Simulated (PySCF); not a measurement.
Atom-mapped SMILES (the numbers label the heavy atoms): `[CH3:1][c:2]1[cH:3][n-:4][n:5][c:6]1[CH3:7]`. Each H is labelled by its parent atom.

Geometry: GFN2-xTB; GIAO absolute shieldings from PySCF 2.14, gas phase, non-relativistic, averaged over equivalent atoms.

At PBE0/pcSseg-1 (154 basis functions, 15 s wall time on 1 thread of an Arm Neoverse V2, shared host):
```
atoms  σ (ppm)
   C6     47.7
   C3     48.2
   C2     83.0
   C7    169.5
   C1    172.4
   N5   -105.5
   N4    -94.4
H(C3)    24.76
H(C7)    29.49
H(C1)    29.53
```

Task: Predict the values at WP04/6-311G** on the same geometry.

Result: 
```tsv
atoms	σ at WP04/6-311G**	change
C6	39.3	-8.4
C3	42.3	-5.9
C2	74.3	-8.7
C7	161.3	-8.2
C1	164.0	-8.4
N5	-110.0	-4.5
N4	-100.9	-6.5
H(C3)	25.62	+0.86
H(C7)	30.31	+0.82
H(C1)	30.36	+0.83
```

The largest change is at C2 (substituted aromatic carbon). Cost: 168 basis functions, 16 s wall time on 1 thread of an Arm Neoverse V2, shared host. The order of the carbon signals is the same at both levels.
